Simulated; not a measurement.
The numbers below are computed, except where a source is named.
Species: Tb+. Configuration: [Xe] 4f9 6s1. Code: a radial shooting solver on a logarithmic mesh with Libxc functionals. Model: Dirac Kohn-Sham, PBEsol, spin-unpolarised, spherical densities, point nucleus; open shells fill j = l - 1/2 first.

Unscreened Slater integrals over Kohn-Sham orbitals (cm^-1). Large and small components are both included. Empty in this configuration: 5d3/2.

\begin{tabular}{lr}
integral & value \\ \hline
F0(6s1/2,6s1/2) & 52678 \\
F0(6s1/2,4f7/2) & 68360 \\
G3(6s1/2,4f7/2) & 2817.5 \\
F0(6s1/2,4f5/2) & 68452 \\
G3(6s1/2,4f5/2) & 2703.1 \\
F0(6s1/2,5p3/2) & 65343 \\
G1(6s1/2,5p3/2) & 5503.7 \\
F0(6s1/2,5d3/2) & 59075 \\
G2(6s1/2,5d3/2) & 20428 \\
F0(4f7/2,4f7/2) & 228760 \\
F2(4f7/2,4f7/2) & 104720 \\
F4(4f7/2,4f7/2) & 64979 \\
F6(4f7/2,4f7/2) & 46551 \\
F0(4f7/2,4f5/2) & 230930 \\
F2(4f7/2,4f5/2) & 105880 \\
F4(4f7/2,4f5/2) & 65725 \\
G2(4f7/2,4f5/2) & 105640 \\
G4(4f7/2,4f5/2) & 65586 \\
G6(4f7/2,4f5/2) & 46995 \\
F0(4f7/2,5p3/2) & 146860 \\
F2(4f7/2,5p3/2) & 50747 \\
G2(4f7/2,5p3/2) & 28467 \\
G4(4f7/2,5p3/2) & 21373 \\
F0(4f7/2,5d3/2) & 95898 \\
F2(4f7/2,5d3/2) & 22309 \\
G3(4f7/2,5d3/2) & 9307.4 \\
G5(4f7/2,5d3/2) & 6824.2 \\
F0(4f5/2,4f5/2) & 233140 \\
F2(4f5/2,4f5/2) & 107070 \\
F4(4f5/2,4f5/2) & 66498 \\
F0(4f5/2,5p3/2) & 147510 \\
F2(4f5/2,5p3/2) & 50400 \\
G2(4f5/2,5p3/2) & 27774 \\
G4(4f5/2,5p3/2) & 20942 \\
F0(4f5/2,5d3/2) & 96116 \\
F2(4f5/2,5d3/2) & 21939 \\
G1(4f5/2,5d3/2) & 12272 \\
G3(4f5/2,5d3/2) & 8953.0 \\
F0(5p3/2,5p3/2) & 123480 \\
F2(5p3/2,5p3/2) & 66156 \\
F0(5p3/2,5d3/2) & 88994 \\
F2(5p3/2,5d3/2) & 39509 \\
G1(5p3/2,5d3/2) & 45006 \\
G3(5p3/2,5d3/2) & 27284 \\
F0(5d3/2,5d3/2) & 72900 \\
F2(5d3/2,5d3/2) & 36105 \\
\end{tabular}

The calculation behind this took 0.28 s of wall time on one thread of Arm Neoverse N1. The host was shared with other jobs.
